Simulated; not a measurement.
Consider the ligand exchange at the In–C bond: `C[Si](C)(C)[CH2][In]([Cl])[Cl]` + NH₃ → `[NH2][In]([Cl])[Cl]` + `C[Si](C)(C)C`.

Program: an electronic-structure code. Geometries: PBE0-D4/def2-TZVP. ΔE: electronic, gas phase. CBS: MP2 limit from def2 TZ/QZ plus the TZ coupled-cluster correction, frozen cores. This one scheme is used for every species. Functionals use def2-TZVPP. def2 core potentials past Kr. For In outer-core shells are correlated without core-valence functions, which leaves a few kJ/mol of doubt a bond. One conformer a species, not always the lowest.

`C[Si](C)(C)[CH2][In]([Cl])[Cl]`:

Z-matrix (Å, degrees):
```
C
Si 1 1.872
H 1 1.094 2 110.8
H 1 1.093 2 111.3 3 -120.0
H 1 1.093 2 111.1 3 119.8
C 2 1.877 1 109.8 3 61.9
C 2 1.869 1 110.8 3 -59.6
C 2 1.884 1 109.3 3 -179.3
H 6 1.094 2 111.7 1 65.6
H 6 1.096 2 111.9 1 -173.1
H 6 1.093 2 110.9 1 -54.3
H 7 1.093 2 110.8 1 61.9
H 7 1.093 2 111.1 1 -57.8
H 7 1.094 2 111.5 1 -178.1
In 8 2.123 2 110.6 1 -164.1
H 8 1.093 2 111.3 1 76.6
H 8 1.093 2 112.5 1 -45.5
Cl 15 2.325 8 125.4 2 116.5
Cl 15 2.330 8 123.5 2 -59.7
```

NH₃:

Cartesian coordinates in Å:
```
N 0.000 -0.252 0.126
H -0.049 0.503 0.799
H 0.838 -0.105 -0.424
H -0.789 -0.145 -0.500
```

`[NH2][In]([Cl])[Cl]`:

```xyz
6

N     0.489   -0.384    1.093
In   -0.393    0.133   -0.626
Cl    0.047   -0.997   -2.590
Cl   -2.059    1.729   -0.689
H     0.515    0.332    1.805
H     1.400   -0.813    1.006
```

`C[Si](C)(C)C`:

```xyz
17

C    -0.899   -1.640    0.149
Si    0.000    0.000    0.000
C     0.290    0.712    1.711
C    -1.040    1.194   -1.006
C     1.649   -0.267   -0.854
H    -0.316   -2.358    0.733
H    -1.082   -2.081   -0.834
H    -1.866   -1.516    0.644
H     0.811    1.672    1.656
H     0.897    0.038    2.322
H    -0.655    0.877    2.236
H    -0.540    2.161   -1.112
H    -2.009    1.370   -0.532
H    -1.227    0.804   -2.011
H     1.512   -0.682   -1.856
H     2.197    0.674   -0.956
H     2.278   -0.960   -0.290
```

Problem. Is it downhill or uphill in electronic energy at CCSD(T)/CBS, and by how much? (Best estimate.)

Solution. The program gave: Uphill: ΔE = +10.9 kJ/mol.

Problem. What do these levels give: LDA (SPW92), revPBE-D4, r2SCANh-D4, CAM-B3LYP-D4, PBE-QIDH, BLYP, r2SCAN0, CCSD/def2-SVP, MP2/def2-TZVPP, CCSD/def2-TZVPP, HF/def2-QZVPP, MP2/CBS(def2)? (Best estimate.)

Solution. Computed: LDA (SPW92) 8.2, revPBE-D4 8.2, r2SCANh-D4 5.9, CAM-B3LYP-D4 0.8, PBE-QIDH 6.0, BLYP -10.3, r2SCAN0 2.6, CCSD/def2-SVP 2.4, MP2/def2-TZVPP 14.5, CCSD/def2-TZVPP 6.2, HF/def2-QZVPP -15.2, MP2/CBS(def2) 15.8 kJ/mol.

Largest T1 diagnostic among the species: 0.013.

The D4 term adds +14.1 kJ/mol with B3LYP and +8.6 kJ/mol with PBE0; it sums over pairs of atoms, weighted by their polarisabilities, and B3LYP, whose exchange is more repulsive, gets the larger term. In def2-TZVPP, CCSD(T) changes the Hartree–Fock value by +24.6 kJ/mol (the triples alone add +3.3 kJ/mol) and MP2 changes it by +29.5 kJ/mol. Leaving LDA and LC-ωPBE aside and taking each functional with its dispersion term where it has one, the values, not all of them listed here, spread over 10.9 kJ/mol, from B2PLYP to HSE06-D4. LDA lies +8.3 kJ/mol from PBE without D4.

B3LYP here is the variant with VWN-RPA as its local correlation; programs differ in this.

Wall-clock times of runs on species here (4 to 19 atoms): revPBE-D4/def2-TZVPP single point (4 runs), 0.56 to 7 s each on 2 to 4 threads, plus one NVIDIA H100 GPU for 2 of the runs; HSE06-D4/def2-TZVPP single point, 6 s on 2 threads; LC-wPBE/def2-TZVPP single point (3 runs), 0.75 to 8.5 s each on 2 to 4 threads, plus one NVIDIA H100 GPU for 2 of the runs; r2SCANh-D4/def2-TZVPP single point (4 runs), 1.2 to 14 s each on 2 to 4 threads, plus one NVIDIA H100 GPU for 2 of the runs; MP2/def2-QZVPP single point (3 runs), 9.5 to 20 s each on 2 to 4 threads, plus one NVIDIA H100 GPU for 2 of the runs; PBE0-D4/def2-TZVP vibrational analysis (2 runs), 7.5 s to 2.7 min each on 2 threads. The processor was AMD EPYC 7R13 (where recorded). Some hosts and some GPUs were shared with other jobs. The program was a development build.
